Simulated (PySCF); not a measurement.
**Interval between two levels of At³⁺ by level of theory**

At³⁺ [Xe] 4f14 5d10 6s2 6p2 [3P2, M_J = 2] → At³⁺ [Xe] 4f14 5d10 6s1 6p3 [5S2, M_J = 2], as a difference of total energies. Computed with PySCF 2.14 in x2c-SVPall-2c with one added diffuse shell each of s, p type (8s12p7d2f, 93 functions), with the two-component X2C-1e Hamiltonian. Correlated levels: [Kr] 4d10 4f14 frozen; the 22 highest virtual spinors dropped. "Screened" scales the spin-orbit matrix elements by Boettger's factors to mimic the two-electron term; Breit and QED terms are absent.

```csv
method,interval between two levels (cm⁻¹)
GHF (spin-free),78681
GMP2 (spin-free),92264
GHF (screened spin-orbit),71690
GMP2 (screened spin-orbit),83370
```

The labels give the starting determinants; with spin-orbit coupling the two ends relaxed to ⟨J²⟩ = 6.01, ⟨L²⟩ = 4.25, ⟨S²⟩ = 1.22 and ⟨J²⟩ = 6.01, ⟨L²⟩ = 0.67, ⟨S²⟩ = 5.42.
